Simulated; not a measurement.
Input (B3LYP-D3(BJ)/def2-TZVP):

Input:
```yaml
crystal:
  periodic: [false, false, false]
  atoms:
    - {symbol: C, position_ang: [2.52975430, 0.43048111, -0.44485382]}
    - {symbol: C, position_ang: [1.35460369, -0.35328248, 0.12509446]}
    - {symbol: C, position_ang: [0.02855780, 0.30600335, -0.25648193]}
    - {symbol: C, position_ang: [-1.17598348, -0.34964437, 0.24856490]}
    - {symbol: O, position_ang: [-1.02773663, -1.46422376, 0.84379844]}
    - {symbol: C, position_ang: [-2.49626781, 0.26905653, 0.09044812]}
    - {symbol: H, position_ang: [2.53993060, 1.44894299, -0.06509226]}
    - {symbol: H, position_ang: [2.48681851, 0.46452354, -1.53041931]}
    - {symbol: H, position_ang: [3.46337696, -0.04408085, -0.15966913]}
    - {symbol: H, position_ang: [1.37751123, -1.37630618, -0.25228762]}
    - {symbol: H, position_ang: [1.43708744, -0.39925336, 1.21192289]}
    - {symbol: H, position_ang: [-0.05831562, 0.34688691, -1.35240797]}
    - {symbol: H, position_ang: [0.01346681, 1.36128339, 0.04551705]}
    - {symbol: H, position_ang: [-2.50302637, 1.04861857, -0.66699127]}
    - {symbol: H, position_ang: [-2.77992453, 0.73742740, 1.04047519]}
    - {symbol: H, position_ang: [-3.27084160, -0.46904827, -0.12736490]}
    - {symbol: H, position_ang: [-1.83457145, -1.90688451, 1.17428633]}
basis:
  gaussian:
    orbitals: def2-TZVP
hamiltonian:
  xc: b3lyp
  dispersion: d3bj
total_charge: 1
relax: {f_tol: 0.002, max_steps: 150}
```

Output:

```
Functional definition: B3LYP
integrals: 0.19 GiB planned
1535 factors; their error is unknown
0.34 GiB of the device are held for the grids
1.44 GiB of device memory are held for the factors and their scratch space
mean field: 1.43 GiB planned
mean field evaluation 1: about -7386.0062 eV, gradient 1.0e2 eV
mean field evaluation 2: about -7373.9343 eV, gradient 1.2e2 eV
mean field evaluation 4: about -7407.3755 eV, gradient 1.0e1 eV
mean field evaluation 8: about -7407.5233 eV, gradient 6.8e-1 eV
mean field evaluation 16: about -7407.5240 eV, gradient 7.9e-5 eV
mean field -7407.52398944 eV, -272.2214856119 hartree, gradient 1.9e-5 eV, S^2 0.000000; 0 other end points of the search recorded, 0 dependent functions left out
the calculation of the forces begins
reference -7407.52427742 eV, -272.2214961950 hartree; 24, 24 occupied and 228, 228 virtual orbitals, 1535 factors
relax step   1: F+E_penalty+E_count = -7408.08590273 eV  Δ(F+E_penalty+E_count) = +0.000e0 eV  max|allowed force component| = 6.954e-1 eV/Å  Δτ_max = 0.0000 Å  (29 SCF iters, accepted)
these checks for a lower state are left out or cut short: starts, cluster_reference, orbital_swaps, neighbouring_geometries, increment
integrals: 0.19 GiB planned
1535 factors; their error is unknown
0.34 GiB of the device are held for the grids
1.44 GiB of device memory are held for the factors and their scratch space
mean field: 1.43 GiB planned
mean field -7407.55479048 eV, -272.2226175291 hartree, gradient 2.1e-5 eV, S^2 0.000000; 0 other end points of the search recorded, 0 dependent functions left out
the calculation of the forces begins
reference -7407.55507906 eV, -272.2226281342 hartree; 24, 24 occupied and 228, 228 virtual orbitals, 1535 factors
relax step   2: F+E_penalty+E_count = -7408.11411554 eV  Δ(F+E_penalty+E_count) = -2.821e-2 eV  max|allowed force component| = 2.912e-1 eV/Å  Δτ_max = 0.0425 Å  (32 SCF iters, accepted)
these checks for a lower state are left out or cut short: starts, cluster_reference, orbital_swaps, neighbouring_geometries, increment
integrals: 0.19 GiB planned
1535 factors; their error is unknown
0.34 GiB of the device are held for the grids
1.44 GiB of device memory are held for the factors and their scratch space
mean field: 1.44 GiB planned
mean field evaluation 32: about -7407.5595 eV, gradient 2.1e-5 eV
mean field -7407.55950475 eV, -272.2227907755 hartree, gradient 2.1e-5 eV, S^2 0.000000; 0 other end points of the search recorded, 0 dependent functions left out
the calculation of the forces begins
reference -7407.55979322 eV, -272.2228013763 hartree; 24, 24 occupied and 228, 228 virtual orbitals, 1535 factors
relax step   3: F+E_penalty+E_count = -7408.11897383 eV  Δ(F+E_penalty+E_count) = -4.858e-3 eV  max|allowed force component| = 1.143e-1 eV/Å  Δτ_max = 0.0233 Å  (32 SCF iters, accepted)
these checks for a lower state are left out or cut short: starts, cluster_reference, orbital_swaps, neighbouring_geometries, increment
integrals: 0.19 GiB planned
1535 factors; their error is unknown
0.34 GiB of the device are held for the grids
1.44 GiB of device memory are held for the factors and their scratch space
mean field: 1.43 GiB planned
mean field -7407.56060176 eV, -272.2228310897 hartree, gradient 2.1e-5 eV, S^2 0.000000; 0 other end points of the search recorded, 0 dependent functions left out
the calculation of the forces begins
reference -7407.56089024 eV, -272.2228416913 hartree; 24, 24 occupied and 228, 228 virtual orbitals, 1535 factors
relax step   4: F+E_penalty+E_count = -7408.11994340 eV  Δ(F+E_penalty+E_count) = -9.696e-4 eV  max|allowed force component| = 4.526e-2 eV/Å  Δτ_max = 0.0133 Å  (32 SCF iters, accepted)
these checks for a lower state are left out or cut short: starts, cluster_reference, orbital_swaps, neighbouring_geometries, increment
integrals: 0.19 GiB planned
1535 factors; their error is unknown
[...]
the calculation of the forces begins
reference -7407.56282473 eV, -272.2229127825 hartree; 24, 24 occupied and 228, 228 virtual orbitals, 1535 factors
relax step  10: F+E_penalty+E_count = -7408.12229258 eV  Δ(F+E_penalty+E_count) = -1.099e-4 eV  max|allowed force component| = 1.272e-1 eV/Å  Δτ_max = 0.0365 Å  (31 SCF iters, accepted)
these checks for a lower state are left out or cut short: starts, cluster_reference, orbital_swaps, neighbouring_geometries, increment
integrals: 0.19 GiB planned
1535 factors; their error is unknown
0.34 GiB of the device are held for the grids
1.44 GiB of device memory are held for the factors and their scratch space
mean field: 1.44 GiB planned
mean field -7407.56313577 eV, -272.2229242128 hartree, gradient 2.1e-5 eV, S^2 0.000000; 0 other end points of the search recorded, 0 dependent functions left out
the calculation of the forces begins
reference -7407.56342559 eV, -272.2229348637 hartree; 24, 24 occupied and 228, 228 virtual orbitals, 1535 factors
relax step  11: F+E_penalty+E_count = -7408.12284151 eV  Δ(F+E_penalty+E_count) = -5.489e-4 eV  max|allowed force component| = 2.621e-2 eV/Å  Δτ_max = 0.0203 Å  (31 SCF iters, accepted)
these checks for a lower state are left out or cut short: starts, cluster_reference, orbital_swaps, neighbouring_geometries, increment
integrals: 0.19 GiB planned
1535 factors; their error is unknown
0.34 GiB of the device are held for the grids
1.44 GiB of device memory are held for the factors and their scratch space
mean field: 1.44 GiB planned
mean field -7407.56321589 eV, -272.2229271574 hartree, gradient 2.1e-5 eV, S^2 0.000000; 0 other end points of the search recorded, 0 dependent functions left out
the calculation of the forces begins
reference -7407.56350593 eV, -272.2229378162 hartree; 24, 24 occupied and 228, 228 virtual orbitals, 1535 factors
relax step  12: F+E_penalty+E_count = -7408.12297410 eV  Δ(F+E_penalty+E_count) = -1.326e-4 eV  max|allowed force component| = 2.340e-2 eV/Å  Δτ_max = 0.0308 Å  (31 SCF iters, accepted)
these checks for a lower state are left out or cut short: starts, cluster_reference, orbital_swaps, neighbouring_geometries, increment
integrals: 0.19 GiB planned
1535 factors; their error is unknown
0.34 GiB of the device are held for the grids
1.44 GiB of device memory are held for the factors and their scratch space
mean field: 1.43 GiB planned
mean field evaluation 96: about -7407.5995 eV, gradient 1.1e0 eV
mean field -7407.56316147 eV, -272.2229251574 hartree, gradient 2.1e-5 eV, S^2 0.000000; 0 other end points of the search recorded, 0 dependent functions left out
the calculation of the forces begins
reference -7407.56345156 eV, -272.2229358181 hartree; 24, 24 occupied and 228, 228 virtual orbitals, 1535 factors
relax step  13: F+E_penalty+E_count = -7408.12294182 eV  Δ(F+E_penalty+E_count) = +3.228e-5 eV  max|allowed force component| = 4.184e-2 eV/Å  Δτ_max = 0.0174 Å  (31 SCF iters, rejected (line search))
these checks for a lower state are left out or cut short: starts, cluster_reference, orbital_swaps, neighbouring_geometries, increment
integrals: 0.19 GiB planned
1535 factors; their error is unknown
0.34 GiB of the device are held for the grids
1.44 GiB of device memory are held for the factors and their scratch space
mean field: 1.44 GiB planned
mean field -7407.56323480 eV, -272.2229278520 hartree, gradient 2.1e-5 eV, S^2 0.000000; 0 other end points of the search recorded, 0 dependent functions left out
the calculation of the forces begins
reference -7407.56352486 eV, -272.2229385115 hartree; 24, 24 occupied and 228, 228 virtual orbitals, 1535 factors
relax step  14: F+E_penalty+E_count = -7408.12302446 eV  Δ(F+E_penalty+E_count) = -5.036e-5 eV  max|allowed force component| = 6.181e-3 eV/Å  Δτ_max = 0.0085 Å  (32 SCF iters, accepted)
these checks for a lower state are left out or cut short: starts, cluster_reference, orbital_swaps, neighbouring_geometries, increment
integrals: 0.19 GiB planned
1535 factors; their error is unknown
0.34 GiB of the device are held for the grids
1.44 GiB of device memory are held for the factors and their scratch space
mean field: 1.43 GiB planned
mean field -7407.56323205 eV, -272.2229277510 hartree, gradient 2.1e-5 eV, S^2 0.000000; 0 other end points of the search recorded, 0 dependent functions left out
the calculation of the forces begins
reference -7407.56352214 eV, -272.2229384118 hartree; 24, 24 occupied and 228, 228 virtual orbitals, 1535 factors
relax step  15: F+E_penalty+E_count = -7408.12303357 eV  Δ(F+E_penalty+E_count) = -9.107e-6 eV  max|allowed force component| = 5.912e-3 eV/Å  Δτ_max = 0.0086 Å  (32 SCF iters, accepted)
these checks for a lower state are left out or cut short: starts, cluster_reference, orbital_swaps, neighbouring_geometries, increment
integrals: 0.19 GiB planned
1535 factors; their error is unknown
0.34 GiB of the device are held for the grids
1.44 GiB of device memory are held for the factors and their scratch space
mean field: 1.43 GiB planned
mean field -7407.56323152 eV, -272.2229277317 hartree, gradient 2.1e-5 eV, S^2 0.000000; 0 other end points of the search recorded, 0 dependent functions left out
the calculation of the forces begins
reference -7407.56352162 eV, -272.2229383928 hartree; 24, 24 occupied and 228, 228 virtual orbitals, 1535 factors
relax step  16: F+E_penalty+E_count = -7408.12303593 eV  Δ(F+E_penalty+E_count) = -2.359e-6 eV  max|allowed force component| = 4.390e-3 eV/Å  Δτ_max = 0.0042 Å  (32 SCF iters, accepted)
these checks for a lower state are left out or cut short: starts, cluster_reference, orbital_swaps, neighbouring_geometries, increment
integrals: 0.19 GiB planned
1535 factors; their error is unknown
0.34 GiB of the device are held for the grids
1.44 GiB of device memory are held for the factors and their scratch space
mean field: 1.43 GiB planned
mean field evaluation 128: about -7407.5632 eV, gradient 1.1e-2 eV
mean field -7407.56323505 eV, -272.2229278613 hartree, gradient 2.1e-5 eV, S^2 0.000000; 0 other end points of the search recorded, 0 dependent functions left out
the calculation of the forces begins
reference -7407.56352515 eV, -272.2229385223 hartree; 24, 24 occupied and 228, 228 virtual orbitals, 1535 factors
relax step  17: F+E_penalty+E_count = -7408.12303713 eV  Δ(F+E_penalty+E_count) = -1.207e-6 eV  max|allowed force component| = 3.258e-3 eV/Å  Δτ_max = 0.0008 Å  (33 SCF iters, accepted)
these checks for a lower state are left out or cut short: starts, cluster_reference, orbital_swaps, neighbouring_geometries, increment
integrals: 0.19 GiB planned
1535 factors; their error is unknown
0.34 GiB of the device are held for the grids
1.44 GiB of device memory are held for the factors and their scratch space
mean field: 1.43 GiB planned
mean field -7407.56323846 eV, -272.2229279866 hartree, gradient 2.1e-5 eV, S^2 0.000000; 0 other end points of the search recorded, 0 dependent functions left out
the calculation of the forces begins
reference -7407.56352856 eV, -272.2229386477 hartree; 24, 24 occupied and 228, 228 virtual orbitals, 1535 factors
relax step  18: F+E_penalty+E_count = -7408.12303758 eV  Δ(F+E_penalty+E_count) = -4.498e-7 eV  max|allowed force component| = 1.747e-3 eV/Å  Δτ_max = 0.0005 Å  (32 SCF iters, accepted)
integrals: 0.19 GiB planned
1535 factors; their error is unknown
0.34 GiB of the device are held for the grids
1.44 GiB of device memory are held for the factors and their scratch space
mean field: 1.43 GiB planned
mean field evaluation 160: about -7407.5632 eV, gradient 8.2e-5 eV
mean field -7407.56323846 eV, -272.2229279866 hartree, gradient 2.1e-5 eV, S^2 0.000000; 1 other end points of the search recorded, 0 dependent functions left out
the calculation of the forces begins
reference -7407.56352856 eV, -272.2229386477 hartree; 24, 24 occupied and 228, 228 virtual orbitals, 1535 factors
Total energy: -7408.12332769 eV, -272.2435108861 hartree
Atom 0 at     2.544664     0.449999    -0.425111 Å, force    -0.000141     0.000052     0.000139 eV/Å
Atom 1 at     1.372477    -0.338856     0.150900 Å, force     0.000346    -0.000118    -0.000025 eV/Å
Atom 2 at     0.037320     0.275728    -0.266060 Å, force    -0.000491     0.000083     0.000457 eV/Å
Atom 3 at    -1.188074    -0.374657     0.206393 Å, force    -0.000254     0.001461    -0.000483 eV/Å
Atom 4 at    -1.064916    -1.547992     0.696424 Å, force     0.000243    -0.001747     0.000825 eV/Å
Atom 5 at    -2.504354     0.282849     0.144837 Å, force    -0.000042    -0.000160    -0.000086 eV/Å
Atom 6 at     2.535567     1.486180    -0.082097 Å, force     0.000033    -0.000075    -0.000037 eV/Å
Atom 7 at     2.524276     0.453387    -1.516464 Å, force     0.000015    -0.000038     0.000002 eV/Å
Atom 8 at     3.488069     0.005503    -0.111986 Å, force    -0.000003     0.000003    -0.000006 eV/Å
Atom 9 at     1.415701    -1.376402    -0.183634 Å, force    -0.000024     0.000099    -0.000005 eV/Å
Atom 10 at     1.429886    -0.357116     1.241533 Å, force    -0.000016     0.000041    -0.000051 eV/Å
Atom 11 at    -0.070490     0.274187    -1.366293 Å, force    -0.000068    -0.000106    -0.000147 eV/Å
Atom 12 at    -0.039048     1.340581    -0.012497 Å, force     0.000026    -0.000170    -0.000180 eV/Å
Atom 13 at    -2.563093     0.960653    -0.705928 Å, force    -0.000062     0.000089    -0.000046 eV/Å
Atom 14 at    -2.595383     0.901496     1.048651 Å, force     0.000127    -0.000083     0.000101 eV/Å
Atom 15 at    -3.332327    -0.426564     0.131150 Å, force     0.000078     0.000058    -0.000011 eV/Å
Atom 16 at    -1.905834    -1.958478     0.974721 Å, force     0.000234     0.000612    -0.000449 eV/Å
Dipole moment:    -1.112844    -0.078466     0.127308 e Å
```
